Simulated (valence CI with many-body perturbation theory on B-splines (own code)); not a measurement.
# Hyperfine factors and g values of Fr⁶⁴⁺

Method: valence CI with perturbative core correlation (CI+MBPT): five valence electrons over a frozen Dirac-Fock core [Ar], a basis of 7 s, 7 p, 8 d, 6 f, 4 g, 1 h functions for each j, with the one-electron correlation potential Σ1, the two-electron term Σ2, the three-electron term Σ3, Breit, model QED; selected CI, second order for the rest, scaled by the run's own slope (own B-spline code, finite nucleus).

The last digits are not significant, and no measured levels were compared; by estimate large intervals hold to a few tenths of a per cent, small ones and those within an open d or f shell to about a per cent. Excitations out of the core, of the other parity, are not computed and may begin above about 311 eV (a cautious bound); beyond it only levels of the ground parity were kept, without lifetimes. Only levels of the ground parity were solved; by the run's estimate the other parity begins above the list, which can be wrong where configurations are misplaced.

A/g_I is the dipole constant over the nuclear g factor μ/I (μ in nuclear magnetons, uniformly magnetised nucleus), B/Q the quadrupole constant per barn. Both hold the static response of the core; the bare values leave it out. Large factors of s and p1/2 electrons are usually good to 5 to 10 %; those of open d and f shells near neutrality can be off by tens of per cent, and small factors of p3/2, d and f electrons come from cancelling terms and can be off by a factor of two or in sign, in half-filled shells by more. B is blank for J = 1/2, where it vanishes, and for nearly pure S terms. Energies count from the lowest level.

Levels are named by their leading jj configuration (3d3/2^4 stands for four electrons in 3d with j = 3/2), which in mixed levels can hold well under half, so a name can repeat and another be missing. Letters in brackets count levels of one name in rising energy.

| Level | E (eV) | g | A/g_I (MHz) | A/g_I bare | B/Q (MHz/b) | B/Q bare |
| --- | --- | --- | --- | --- | --- | --- |
| (3d3/2^4 3d5/2) J=5/2 | 0.00 | 1.228 | 67200 | 68800 | 135000 | 135000 |
| (3d3/2^3 3d5/2^2) J=5/2 [a] | 137.80 | 1.312 | 38900 | 40800 | 44600 | 44600 |
| (3d3/2^3 3d5/2^2) J=7/2 [a] | 151.08 | 1.156 | 77200 | 78400 | 141000 | 142000 |
| (3d3/2^3 3d5/2^2) J=11/2 | 151.76 | 1.084 | 101000 | 102000 | -11700 | -12200 |
| (3d3/2^3 3d5/2^2) J=3/2 [a] | 154.17 | 1.110 | 102000 | 103000 | 116000 | 117000 |
| (3d3/2^3 3d5/2^2) J=9/2 | 159.67 | 1.120 | 89900 | 90900 | 146000 | 147000 |
| (3d3/2^3 3d5/2^2) J=5/2 [b] | 165.13 | 1.116 | 92500 | 93500 | -14500 | -14500 |
| (3d3/2^3 3d5/2^2) J=7/2 [b] | 170.11 | 1.056 | 111000 | 111000 | -159000 | -160000 |
| (3d3/2^3 3d5/2^2) J=1/2 | 171.70 | 1.718 | -54600 | -50600 |  |  |
| (3d3/2^3 3d5/2^2) J=3/2 [b] | 194.20 | 0.803 | 176000 | 176000 | -160000 | -161000 |
| (3d3/2^2 3d5/2^3) J=5/2 [a] | 287.45 | 1.327 | 25700 | 27600 | 5250 | 5300 |
| (3d3/2^2 3d5/2^3) J=11/2 | 297.87 | 1.086 | 98200 | 99000 | 1400 | 1420 |
| (3d3/2^2 3d5/2^3) J=7/2 [a] | 298.36 | 1.202 | 65000 | 66400 | -3460 | -3480 |
| (3d3/2^2 3d5/2^3) J=9/2 [a] | 300.66 | 1.135 | 84500 | 85500 | -8730 | -8790 |
| (3d3/2^2 3d5/2^3) J=13/2 | 303.32 | 1.060 | 106000 | 107000 | -59.6 | -46.7 |
| (3d3/2^2 3d5/2^3) J=1/2 [a] | 308.36 | 0.403 | 297000 | 295000 |  |  |
| (3d3/2^2 3d5/2^3) J=3/2 [a] | 309.59 | 1.150 | 81700 | 82900 | 1720 | 1690 |
| (3d3/2^2 3d5/2^3) J=5/2 [b] | 310.28 | 1.017 | 118000 | 119000 | -7930 | -7940 |
| (3d3/2^2 3d5/2^3) J=9/2 [b] | 316.39 | 1.089 | 97600 | 98500 | 2130 | 2150 |
| (3d3/2^2 3d5/2^3) J=7/2 [b] | 319.28 | 0.974 | 131000 | 132000 | -2190 | -2210 |
| (3d3/2^2 3d5/2^3) J=3/2 [b] | 322.28 | 0.856 | 164000 | 163000 | 8150 | 8260 |
| (3d3/2^2 3d5/2^3) J=5/2 [c] | 322.94 | 1.044 | 110000 | 111000 | 7310 | 7300 |
| (3d3/2^2 3d5/2^3) J=7/2 [c] | 330.51 | 1.019 | 118000 | 119000 | 2020 | 2030 |
| (3d3/2^2 3d5/2^3) J=1/2 [b] | 331.03 | 1.731 | -81000 | -77000 |  |  |
| (3d3/2^2 3d5/2^3) J=9/2 [c] | 341.51 | 1.099 | 94900 | 95800 | 26400 | 26600 |
| (3d3/2^2 3d5/2^3) J=3/2 [c] | 360.95 | 1.170 | 75400 | 76600 | -22300 | -22500 |
| (3d3/2^2 3d5/2^3) J=5/2 [d] | 366.70 | 1.167 | 75300 | 76600 | 19800 | 20000 |
| (3d3/2 3d5/2^4) J=5/2 [a] | 450.44 | 1.251 | 43700 | 45300 | -52800 | -52900 |
| (3d3/2 3d5/2^4) J=7/2 [a] | 461.81 | 1.168 | 75500 | 76700 | -155000 | -156000 |
| (3d3/2 3d5/2^4) J=11/2 | 462.66 | 1.066 | 103000 | 103000 | 10600 | 11100 |
| (3d3/2 3d5/2^4) J=3/2 [a] | 465.87 | 1.013 | 109000 | 109000 | -121000 | -121000 |
| (3d3/2 3d5/2^4) J=9/2 | 471.78 | 1.109 | 90700 | 91600 | -166000 | -167000 |
| (3d3/2 3d5/2^4) J=5/2 [b] | 477.85 | 1.103 | 92200 | 93100 | 26900 | 27000 |
| (3d3/2 3d5/2^4) J=7/2 [b] | 482.20 | 1.020 | 114000 | 115000 | 177000 | 178000 |
| (3d3/2 3d5/2^4) J=1/2 | 490.02 | 1.419 | -36400 | -34200 |  |  |
| (3d3/2 3d5/2^4) J=3/2 [b] | 511.00 | 0.842 | 174000 | 173000 | 177000 | 178000 |

Run time: the run behind this took 44 s on one thread of Intel Xeon at 2.3 GHz. The host was shared with other jobs.
